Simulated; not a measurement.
Reactions of C₂H₅AlF₂O (`[OH][Al]([F])[CH2]CF`).

Gas-phase electronic energies from the program, PBE0-D4/def2-TZVP geometries. CCSD(T)/CBS is the MP2 limit (def2-TZVPP, def2-QZVPP) plus CCSD(T) − MP2 in def2-TZVPP, frozen cores. This one scheme is used for every species. For Se outer-core shells are correlated without core-valence functions, which leaves a few kJ/mol of doubt a bond. Scalar relativity is left out up to krypton. Each species was taken in one conformer, which may not be the lowest.

(1) Order these by ΔE at CCSD(T)/CBS, lowest first. (Best estimate.)
A. `[OH][Al]([F])[CH2]CF` + H₂ → `[CH3][Al]([OH])[F]` + `CF`
B. `[OH][Al]([F])[CH2]CF` + `[SiH3][SeH]` → `FC[Se][SiH3]` + `[CH3][Al]([OH])[F]`
C. `[OH][Al]([F])[CH2]CF` + H–F → `[OH][Al]([F])[F]` + `CCF`
D. `[OH][Al]([F])[CH2]CF` + `CSS` → `CSSCF` + `[CH3][Al]([OH])[F]`
E. `[OH][Al]([F])[CH2]CF` + `BO` → `B[O][Al]([OH])[F]` + `CCF`
F. `[OH][Al]([F])[CH2]CF` + HCl → `[OH][Al]([F])[Cl]` + `CCF`

Largest T1 diagnostic: 0.014, for `BO`.

Results:

(1) C (-1.81 eV), F (-1.62 eV), E (-1.32 eV), A (-0.56 eV), D (-0.10 eV), B (+0.09 eV).

Wall times of runs on species here (2 to 11 atoms): PBE0-D4/def2-TZVPP single point (15 runs), 0.05 to 3.6 s each; PBE0-D4/def2-TZVP vibrational analysis (13 runs), 0.15 s to 6.2 min each. They ran on 2 to 4 threads of various AMD EPYC and Arm Neoverse processors (where recorded). Some hosts were shared, and the program was a development build.
